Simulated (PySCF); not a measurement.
Several orderings of computed values.

All species are isolated and taken at one optimised geometry, non-relativistic unless stated. Electronic properties by PySCF.

Dipoles, sizes and rotational constants follow the conformer. The torsions of the flexible species, by atom-mapped SMILES:
- `[CH3:1][N:2]([CH3:3])[N:4]([CH3:5])[CH3:6]`: C1–N2–N4–C5 -83°
- `[CH3:1][O:2][C@@H:3]1[C@@H:4]([F:5])[CH2:6][S@@:7]1=[O:8]`: C1–O2–C3–C4 176°
- `[CH3:1][CH2:2][c:3]1[o:4][cH:5][p:6][c:7]1[Cl:8]`: C1–C2–C3–O4 -90°
- `[CH3:1][C@H:2]([NH2:3])[CH2:4][CH2:5][NH2:6]`: C1–C2–C4–C5 -70°, C2–C4–C5–N6 -179°, H–N3–C2–C1 -62°, H–N3–C2–C1 57°, H–N6–C5–C4 180°, H–N6–C5–C4 61°
- `[OH:1][SiH2:2][SH:3]`: H–O1–Si2–S3 54°, H–S3–Si2–O1 54°
- `[CH3:1][NH:2][NH:3][CH:4]([CH3:5])[CH3:6]`: C1–N2–N3–C4 -142°, N2–N3–C4–C5 -65°
- `[CH2:1]=[N:2][C@@H:3]1[CH2:4][C:5]12[CH:6]=[CH:7][CH:8]=[CH:9]2`: C1–N2–C3–C4 -154°
- `[CH3:1][C:2]([CH3:3])=[CH:4][SiH2:5][C@@H:6]([CH3:7])[F:8]`: C2–C4–Si5–C6 176°, C4–Si5–C6–C7 68°
- `[CH3:1][C@H:2]([SiH3:3])[CH2:4][S:5](=[O:6])(=[O:7])[Cl:8]`: C1–C2–C4–S5 177°, C2–C4–S5–O6 -81°
- `[F:1][C:2]([F:3])([F:4])[c:5]1[o:6][cH:7][p:8][c:9]1[Cl:10]`: F1–C2–C5–O6 0°

Question: Rank by dipole moment, lowest first (B3LYP/def2-SVPD at GFN2-xTB geometries).
A. `CO[C@@H]1[C@@H](F)C[S@@]1=O`
B. `C[C@@H]1CS(=O)(=O)[C@H]1F`
C. `C[C@H](N)CCN`
D. `CCc1ocpc1Cl`
E. `N(C)(N(C)C)C`

Answer: E (0.93 D), C (1.27 D), D (1.99 D), A (2.41 D), B (5.04 D).

Q: Give the two extremes of that set in atomic units.

A: `CN(C)N(C)C`: 0.37 au; `C[C@@H]1CS(=O)(=O)[C@H]1F`: 1.98 au.

Question: Rank by HOMO energy, lowest first (B3LYP/def2-SVPD at GFN2-xTB geometries).
A. `CNNC(C)C`
B. `CCc1ocpc1Cl`
C. `CN(C)N(C)C`
D. `S[SiH2]O`

Answer: D (-7.30 eV), B (-6.65 eV), C (-5.90 eV), A (-5.38 eV).

Q: Give the two extremes of that set in hartree.

A: `O[SiH2]S`: -0.268 Eh; `CNNC(C)C`: -0.198 Eh.

Question: Rank by smallest rotational constant, lowest first (GFN2-xTB).
A. `CNNC(C)C`
B. `C[C@H](N)CCN`
C. `C[C@H]([SiH3])CS(=O)(=O)Cl`
D. `CCC1=C(Cl)P=CO1`
E. `C=N[C@@H]1CC12C=CC=C2`
F. `CC(C)=C[SiH2][C@@H](C)F`

Answer: F (0.619 GHz), C (0.686 GHz), D (0.846 GHz), E (1.088 GHz), B (1.508 GHz), A (1.623 GHz).

Q: By how much do the two ends of that ranking differ?

A: By 1.004 GHz, between `CNNC(C)C` and `CC(C)=C[SiH2][C@@H](C)F`.

Question: Rank by HOMO–LUMO gap, lowest first (B3LYP/def2-SVPD at GFN2-xTB geometries).
A. `CNNC(C)C`
B. `CN(C)N(C)C`
C. `CO[C@@H]1[C@@H](F)C[S@@]1=O`
D. `FC(F)(F)C1=C(Cl)P=CO1`

Answer: D (5.63 eV), A (5.82 eV), C (6.17 eV), B (6.32 eV).

Q: By how much do the two ends of that ranking differ?

A: By 0.69 eV, between `CN(C)N(C)C` and `FC(F)(F)c1ocpc1Cl`.

Question: Rank by lowest triplet excitation (Tamm–Dancoff), lowest first (TDA B3LYP/def2-SVPD at GFN2-xTB geometries).
A. `CO[C@@H]1[C@@H](F)C[S@@]1=O`
B. `[SiH2](O)S`
C. `CNNC(C)C`
D. `CCc1ocpc1Cl`
E. `C1[C@@H](C)[C@H](F)S1(=O)=O`

Answer: D (3.26 eV), A (4.36 eV), C (4.76 eV), B (5.72 eV), E (6.60 eV).

Question: Rank by lowest singlet excitation, highest first (TDDFT B3LYP/def2-SVPD at GFN2-xTB geometries).
A. `CCc1ocpc1Cl`
B. `O[SiH2]S`
C. `CN(C)N(C)C`
D. `S1([C@@H](F)[C@H](C)C1)(=O)=O`
E. `CO[C@@H]1[C@@H](F)C[S@@]1=O`

Answer: D (7.08 eV), B (6.08 eV), C (5.45 eV), E (5.06 eV), A (4.88 eV).

Q: By how much do the two ends of that ranking differ?

A: By 2.20 eV, between `C[C@@H]1CS(=O)(=O)[C@H]1F` and `CCc1ocpc1Cl`.

Time and hardware: 11 timed runs behind this (inputs of 7 to 21 atoms) took 4.3 to 83 s of wall time each (median 48 s), on one thread of various AMD EPYC, Arm Neoverse and Intel Xeon processors (where recorded). Some hosts were shared, so the times are rough.
